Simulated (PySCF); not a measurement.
F₂GeH₄OSi, SMILES F[SiH](F)[O][GeH3]. Heavy atoms are numbered as in [SiH:1]([F:2])([F:3])[O:4][GeH3:5]. Hydrogens are named by the atom that carries them.

The structure is a stationary point at PBE0-D3(BJ)/def2-SVP. This is a generated structure with no PubChem entry under its InChIKey; it may be hypothetical. Other conformers were not sampled.

Computed with CAM-B3LYP/def2-TZVP (PySCF).

ESP charges are fitted to the potential on shells at 1.4 to 2.0 van der Waals radii. Atomic charges (e), one atom of each kind:

```tsv
atom	ESP fit	Löwdin	meta-Löwdin	IAO	Mulliken
Si1 (SiH)	0.82	-0.09	1.49	1.63	0.81
F2	-0.29	0.00	-0.51	-0.54	-0.32
O4	___	-0.09	-0.82	-0.86	-0.46
Ge5 (GeH3)	0.36	0.40	0.65	0.76	0.31
H on Si1	___	-0.05	-0.13	-0.17	-0.05
H on Ge5	___	-0.06	-0.06	-0.10	0.00
```

### Question
Fill in the missing entries. (Estimate from the structure and the level; the computed values follow.)

### Answer

- O4, ESP fit: -0.43
- H on Si1, ESP fit: -0.09
- H on Ge5, ESP fit: -0.03
